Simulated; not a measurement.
All-electron atom: Bk in [Rn] 5f9 7s2.

Calculated with a radial shooting solver on a logarithmic mesh with Libxc functionals: Dirac Kohn-Sham, BLYP, spin-unpolarised, spherical densities, finite nucleus; open shells are shared between the two j in proportion to 2j + 1; Fermi nuclear charge, rms radius 5.82 fm (estimated from 0.836 A^(1/3) + 0.57 fm).

Energy parts (Ry):
part                        energy
total                  -64400.9370
kinetic                 81204.7214
electron-nucleus      -168391.2279
Hartree                 23845.7911
exchange-correlation    -1060.2216

Orbitals (lengths in bohr, moments of r in powers of bohr; <r^-3> diverges for s and p1/2; r(max) is where P^2 peaks):
\begin{tabular}{lrrrrrrr}
orbital & occ. & eigenvalue (Ry) & <r^-3> & <1/r> & <r> & r(max) & small-component weight \\ \hline
1s1/2 & 2 & -9680.430 & - & 135.0 & 0.01260 & 0.007361 & 1.44e-01 \\
2s1/2 & 2 & -1845.274 & - & 34.58 & 0.05203 & 0.04471 & 3.44e-02 \\
2p1/2 & 2 & -1785.111 & - & 34.61 & 0.04176 & 0.03137 & 3.46e-02 \\
2p3/2 & 4 & -1417.820 & 42920 & 24.24 & 0.05270 & 0.04098 & 2.86e-02 \\
3s1/2 & 2 & -473.5518 & - & 12.50 & 0.1358 & 0.1266 & 1.19e-02 \\
3p1/2 & 2 & -445.5394 & - & 12.43 & 0.1271 & 0.1167 & 1.19e-02 \\
3p3/2 & 4 & -359.7418 & 10900 & 9.678 & 0.1467 & 0.1356 & 1.01e-02 \\
3d3/2 & 4 & -315.2653 & 1950 & 9.582 & 0.1260 & 0.1038 & 9.99e-03 \\
3d5/2 & 6 & -298.4038 & 1452 & 9.059 & 0.1317 & 0.1088 & 9.56e-03 \\
4s1/2 & 2 & -124.2200 & - & 5.367 & 0.2937 & 0.2809 & 4.41e-03 \\
4p1/2 & 2 & -111.2759 & - & 5.262 & 0.2909 & 0.2762 & 4.31e-03 \\
4p3/2 & 4 & -88.31346 & 2961 & 4.318 & 0.3288 & 0.3123 & 3.62e-03 \\
4d3/2 & 4 & -67.72033 & 503.1 & 4.144 & 0.3234 & 0.2992 & 3.41e-03 \\
4d5/2 & 6 & -63.57857 & 363.8 & 3.960 & 0.3344 & 0.3094 & 3.25e-03 \\
4f5/2 & 6 & -36.45059 & 92.82 & 3.713 & 0.3190 & 0.2598 & 2.91e-03 \\
4f7/2 & 8 & -35.32375 & 86.23 & 3.643 & 0.3243 & 0.2642 & 2.84e-03 \\
5s1/2 & 2 & -28.12382 & - & 2.421 & 0.6019 & 0.5755 & 1.49e-03 \\
5p1/2 & 2 & -22.87441 & - & 2.311 & 0.6218 & 0.5886 & 1.39e-03 \\
5p3/2 & 4 & -17.09144 & 741.6 & 1.952 & 0.7021 & 0.6615 & 1.14e-03 \\
5d3/2 & 4 & -9.37870 & 106.7 & 1.732 & 0.7740 & 0.7050 & 9.32e-04 \\
5d5/2 & 6 & -8.51803 & 75.77 & 1.659 & 0.8020 & 0.7283 & 8.77e-04 \\
5f5/2 & 3.85714 & -0.29996 & 9.350 & 1.110 & 1.229 & 0.8895 & 4.27e-04 \\
5f7/2 & 5.14286 & -0.19326 & 8.296 & 1.069 & 1.288 & 0.9085 & 4.01e-04 \\
6s1/2 & 2 & -3.95315 & - & 1.008 & 1.333 & 1.214 & 3.58e-04 \\
6p1/2 & 2 & -2.41698 & - & 0.8894 & 1.492 & 1.319 & 2.83e-04 \\
6p3/2 & 4 & -1.52839 & 105.1 & 0.7290 & 1.772 & 1.534 & 1.99e-04 \\
7s1/2 & 2 & -0.28362 & - & 0.3150 & 3.981 & 3.315 & 3.52e-05 \\
\end{tabular}

The highest occupied level is 5f7/2 at -2.629 eV. The density falls to 0.001 e/bohr^3 at r = 5.11 bohr. For comparison, the ionisation energy in NIST's Atomic Spectra Database is 6.198 eV (measured). In exact Kohn-Sham theory the highest level is minus the ionisation energy, but local and semilocal functionals leave it too shallow, through self-interaction and a potential that decays too fast; potentials with the right tail come closer. Summed over all electrons, <r^2> = 93.05 bohr^2, which gives a Langevin (diamagnetic) susceptibility term of -73.7 x 10^-6 cm^3/mol. The electron density at the nucleus is 9.456e+06 e/bohr^3.

Beside tabulated values, note that spin-unpolarised runs miss the spin-polarisation part of the exchange energy of open shells.

The calculation behind this took 0.2 s (wall time) on one thread (processor not recorded).
